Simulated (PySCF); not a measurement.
C3H9BrSi

The system: C3H9BrSi, a small molecule; neutral, singlet. The structure, one conformer, was relaxed in the gas phase by PBE0-D3(BJ)/def2-SVP. No frequency run checks that it is a minimum.

SMILES: C[Si](C)(C)Br

```xyz
14

C    -0.976    0.221    1.492
Si    0.237   -0.271    0.155
C     1.298    1.176   -0.376
C    -0.625   -1.062   -1.305
Br    1.615   -1.823    1.040
H    -1.676    0.983    1.111
H    -1.561   -0.647    1.832
H    -0.450    0.642    2.362
H     0.671    1.962   -0.827
H     2.046    0.863   -1.120
H     1.831    1.610    0.483
H    -1.210   -1.939   -0.989
H    -1.312   -0.341   -1.778
H     0.105   -1.391   -2.060
```
(Å; atoms numbered from 1)

Shieldings: GIAO PBE0/pcSseg-1. Shifts are against computed references at the same level: C TMS (σ 184.4 ppm), H TMS (σ 31.27 ppm), Si TMS (σ 352.0 ppm). Core levels by delta-SCF with SCAN, pcX-2 on the ionised atom and pcseg-1 elsewhere, spin-free X2C (2p3/2 is the spin-free 2p value less a third of a first-order spin-orbit splitting); from the vacuum level, for chosen atoms.

Q: Give the NMR and core-level values of the distinct atoms.

A: 
```tsv
atoms	bonded to	σ (ppm)	δ (ppm)	core level (eV)
C1 C3 C4	1 Si + 3 H	179.1	5.3	1s 290.25
Si2	1 Br + 3 C	308.3	43.6	2p3/2 106.89
Br5	1 Si	2629.6	-	-
H6 H7 H8	1 C	30.85	0.42	-
H9 H10 H11	1 C	30.85	0.42	-
H12 H13 H14	1 C	30.85	0.42	-
```

Values are those of this one static structure, with the three H of a rotating XH3 group averaged; atoms that internal rotation interchanges would show their mean in an NMR spectrum.

Q: By CAM-B3LYP/def2-SVPD (TDDFT singlets, Tamm-Dancoff triplets, ionisation by delta-SCF), where does absorption start, and what does vertical ionisation take?

A: The lowest singlet lies at 7.23 eV (f 0.044), the strongest of the first 6 at 7.69 eV (f 0.066), the lowest triplet at 6.83 eV; vertical ionisation takes 10.19 eV.

Shieldings and excitations lack spin-orbit coupling, which matters at and next to atoms heavier than Zn.

Time and hardware: 3 timed runs behind this (inputs of 14 atoms) took 30 s to 1.8 min of wall time each, on one thread of Arm Neoverse N1. Among them: PBE0/pcSseg-1 NMR shielding, 42 s; TDDFT CAM-B3LYP/def2-SVPD, 1.8 min. This isn't a like-for-like benchmark. The hosts were shared, so the times are rough.
